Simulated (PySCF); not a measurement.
Calibrating a computed proton affinity (−ΔH)

Computed at ωB97X-D3(BJ)/def2-TZVP // PBE0-D3(BJ)/def2-SVP with PySCF (density fitting, grid level 2). Thermal corrections: PBE0-D3(BJ)/def2-SVP frequencies, unscaled, ideal gas at 298.15 K and 1 bar, quasi-RRHO entropy.

```csv
molecule,computed / kJ/mol,measured / kJ/mol
"methyl chloride, `CCl` (CH3Cl)",655,647
"methyl bromide, `CBr` (CH3Br)",670,664
"1,2-difluorobenzene, `Fc1ccccc1F` (C6H4F2)",751,731
"3-chloropropionitrile, `N#CCCCl` (C3H4ClN)",779,773
"2-fluorotoluene, `Cc1ccccc1F` (C7H7F)",794,773
"phosphine, `P` (PH3)",798,?
"3-fluorophenylacetylene, `C#Cc1cccc(F)c1` (C8H5F)",837,809
```

Fit a straight line to the complete rows and predict the measured value of phosphine, `P` (PH3).

measured = 58.4 + 0.902·computed (6 points, rms 6 kJ/mol, correlation 0.995). At 798 this gives 778 kJ/mol; the measured value is 785 kJ/mol, so the fit is off by 7.

Measured values: NIST Chemistry WebBook, evaluated or the median of agreeing entries.

3-fluorophenylacetylene: the gap is larger than usual, and may come from another state, site, conformer or species, from the functional or basis, or from an outlying measurement.

Notes. methyl chloride: the best site listed is a halogen, a weak base; protonation of a C–C, C–H or other σ bond isn't listed and may be favoured; methyl bromide: the best site listed is a halogen, a weak base; protonation of a C–C, C–H or other σ bond isn't listed and may be favoured.

(phosphine) Structures, frequencies and single points took 11 s of wall time on 1 thread of Arm Neoverse V1 (shared host), launched as `OMP_NUM_THREADS=1 python redox_run.py task.json out`.
